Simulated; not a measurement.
Reactions of CH6AlBSSe, SMILES `C[Se][AlH][BH]S`.

Isolated molecules relaxed with PBE0-D4/def2-TZVP; ΔE leaves out vibrations. CCSD(T)/CBS adds triple-zeta CCSD(T) − MP2 to the extrapolated MP2 energy (def2 sets, frozen cores). This one scheme is used for every species. Functionals use def2-TZVPP. B3LYP here is the variant with VWN-RPA as its local correlation; programs differ in this. For Ga, Se outer-core shells are correlated without core-valence functions, which leaves a few kJ/mol of doubt a bond. Scalar relativity is left out up to krypton. One conformer a species, not always the lowest. Close contacts that the SMILES don't draw, and that count in the energies: O···B 1.68 Å in `BCO`.

| reaction | CCSD/CBS(def2) (kJ/mol) | r2SCAN-D4 (kJ/mol) | B3LYP-D4 (kJ/mol) | CCSD(T)/CBS(def2) (kJ/mol) |
| --- | --- | --- | --- | --- |
| `C[Se][AlH][BH]S` + H–F → `FBS` + `C[Se][AlH2]` | -141 | -147 | -147 | -136 |
| `C[Se][AlH][BH]S` + `COB(F)Cl` → `C[O][AlH][BH]S` + `C[Se]B(F)Cl` | 64 | 63 | 62 | 63 |
| `C[Se][AlH][BH]S` + H₂O → `C[Se][AlH][OH]` + `BS` | -154 | -154 | -154 | -150 |
| `C[Se][AlH][BH]S` + `[CH3][GaH][CH3]` → `[CH3][GaH][Se]C` + `[CH3][AlH][BH]S` | 5 | 2 | 1 | 6 |
| `C[Se][AlH][BH]S` + CH₄ → `[CH3][AlH][BH]S` + `C[SeH]` | 137 | 140 | 138 | 140 |
| `C[Se][AlH][BH]S` + `BCO` → `BCBS` + `C[Se][AlH][OH]` | -279 | -268 | -270 | -272 |
| `C[Se][AlH][BH]S` + CH₄ → `[CH3][AlH][Se]C` + `BS` | -13 | -9 | -9 | -10 |
| `C[Se][AlH][BH]S` + `F[SiH2][SiH3]` → `C[Se][AlH][F]` + `[SiH3][SiH2]BS` | -78 | -82 | -78 | -79 |
| `C[Se][AlH][BH]S` + `CC(C)F` → `CC(C)BS` + `C[Se][AlH][F]` | -259 | -248 | -248 | -258 |
| `C[Se][AlH][BH]S` + silanol → `[SiH3]OBS` + `C[Se][AlH2]` | -134 | -132 | -138 | -131 |

Largest T1 diagnostic: 0.016, for `[SiH3][SiH2]BS`.

Wall times of runs on species here (2 to 14 atoms): PBE0-D4/def2-TZVPP single point (25 runs), 0.15 to 9.6 s each; r2SCAN-D4/def2-TZVPP single point (25 runs), 0.45 to 15 s each; PBE0-D4/def2-TZVP relaxation (25 runs), 0.76 s to 5.3 min each; PBE0-D4/def2-TZVP vibrational analysis (21 runs), 0.8 s to 5.5 min each. They ran on 2 to 4 threads of various AMD EPYC, Arm Neoverse and Intel Xeon processors (where recorded). Some hosts were shared with other jobs. The program was a development build.
